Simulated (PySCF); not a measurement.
# 19F chemical shifts

[PySCF: GFN2-xTB structure; shielding tensors at PBE0/pcSseg-1 (GIAO); equivalent nuclei averaged; no relativistic terms; single conformer; gas phase]

Shieldings were converted by a linear fit to measured shifts: 19F (scatter 6.0 ppm rms, 7.0 ppm with the 5 outliers that the fit left out vs CFCl3, solution or neat liquid, with a term for F on sp3 carbon). Occasional misses reach two or three times the rms, and more in compound classes unlike the fitted ones.

Q: Give the 19F shifts of `F[C@]12CCC[C@H](C1)C2`, `C#CCS[SiH2]C(F)(F)F`, `CC#C[Si@@H](S)C(F)(F)F`.

A: 
| compound | environment | δ (ppm) |
| --- | --- | --- |
| F[C@]12CCC[C@H](C1)C2 | fluorine on an sp3 carbon | -127.4 |
| C#CCS[SiH2]C(F)(F)F | fluorine of a CF3 group (×3) | -50.9 |
| CC#C[Si@@H](S)C(F)(F)F | fluorine of a CF3 group (×3) | -63.6 |

Q: Order these by 19F shift, lowest first.
A. F[C@]12CCC[C@H](C1)C2
B. C=CC(C=C)[C@H](C)C(=O)F
C. CC#CC[C@H](C)CF
D. CC(C)C1=C(F)[C@@H]1C
E. F[C@]12CC[C@H](CC1)C2
F. C=C[C@@]1(C)C[C@@]1(C)C(=O)F

A: C (-223.1 ppm, fluorine on an sp3 carbon), E (-184.6 ppm, fluorine on an sp3 carbon), D (-151.8 ppm, vinylic fluorine), A (-127.4 ppm, fluorine on an sp3 carbon), F (36.3 ppm, fluorine bonded to C), B (44.4 ppm, fluorine bonded to C).

Cost: 9 timed runs behind this (PBE0/pcSseg-1 NMR shielding; inputs of 14 to 21 atoms) took 25 s to 2.2 min of wall time each (median 44 s), on one thread of various Arm Neoverse and Intel Xeon processors (where recorded). Some hosts were shared with other jobs.
